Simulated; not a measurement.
An input meant for the cluster As6²⁺ (charge 2, singlet; scaled by 1.12; with a point charge).

```yaml
crystal:
  periodic: [false, false, false]
  atoms:
    - {symbol: As, position_ang: [-2.665010, -0.258203, 0.250547]}
    - {symbol: As, position_ang: [-0.927531, 1.719679, -0.202591]}
    - {symbol: As, position_ang: [-0.927531, 1.669679, -0.502591]}
    - {symbol: As, position_ang: [1.363387, -1.447873, 0.980888]}
    - {symbol: As, position_ang: [1.131444, 1.325053, 1.371621]}
    - {symbol: As, position_ang: [-0.654458, -1.595550, -0.962640]}
basis:
  gaussian: {orbitals: aug-cc-pVDZ, fitting: {mean_field: cc-pVTZ-jkfit}, point_charges: [{charge: 0.50, position_ang: [5.134, 0.750, 0.059]}]}
total_charge: 2
hamiltonian: {xc: {name: PBE0}}
scf: {omitted_lower_state_checks: [starts]}
output: {forces: true}
```

```sh
$ dft run in.yaml --threads 4 --pin off --events-out ev --progress --plain --max-ram 4787MiB
```

Shortened log:

```
Functional definition: PBE0
1242 factors; integrals over basis functions are off by at most 2.0e-1 eV
mean field evaluation 1: about -356704.6473 eV, gradient 2.1e2 eV
mean field evaluation 2: about -356709.0720 eV, gradient 1.0e2 eV
mean field evaluation 4: about -356729.6628 eV, gradient 5.5e1 eV
mean field evaluation 8: about -356742.6249 eV, gradient 6.5e0 eV
mean field evaluation 16: about -356742.7883 eV, gradient 1.2e-2 eV
mean field -356742.78829856 eV, -13110.0556610253 hartree, gradient 5.0e-5 eV, S^2 0.000000; 0 other end points of the search recorded, 0 dependent functions left out
reference -356742.78835262 eV, -13110.0556630119 hartree; 98, 98 occupied and 118, 118 virtual orbitals, 1242 factors
Total energy: -356742.78835262 eV, -13110.0556630119 hartree
Atom 0 at    -2.665010    -0.258203     0.250547 Å, force     3.930084     3.852348    -1.295587 eV/Å
Atom 1 at    -0.927531     1.719679    -0.202591 Å, force    -5.135085 11109.886365 66763.806468 eV/Å
Atom 2 at    -0.927531     1.669679    -0.502591 Å, force     7.856623 -11120.870541 -66758.981793 eV/Å
Atom 3 at     1.363387    -1.447873     0.980888 Å, force    -2.221256     2.799179    -1.192177 eV/Å
Atom 4 at     1.131444     1.325053     1.371621 Å, force    -5.323042    -1.256343    -5.707819 eV/Å
Atom 5 at    -0.654458    -1.595550    -0.962640 Å, force     0.493711     5.539219     3.464803 eV/Å
Dipole moment:    -0.375821    -0.497305     0.168902 e Å
Checks for a lower state left out: starts
```

(1) Something in this input is off. What?

Answers

(1) One atom was put on top of another. Self-consistency was reached. The result belongs to that input, not to the species as meant.

Time and hardware: the calculation behind this (6 atoms in its input) took 19 s of wall time on 4 threads of Arm Neoverse V2. The host was shared with other jobs. The program was a development build.
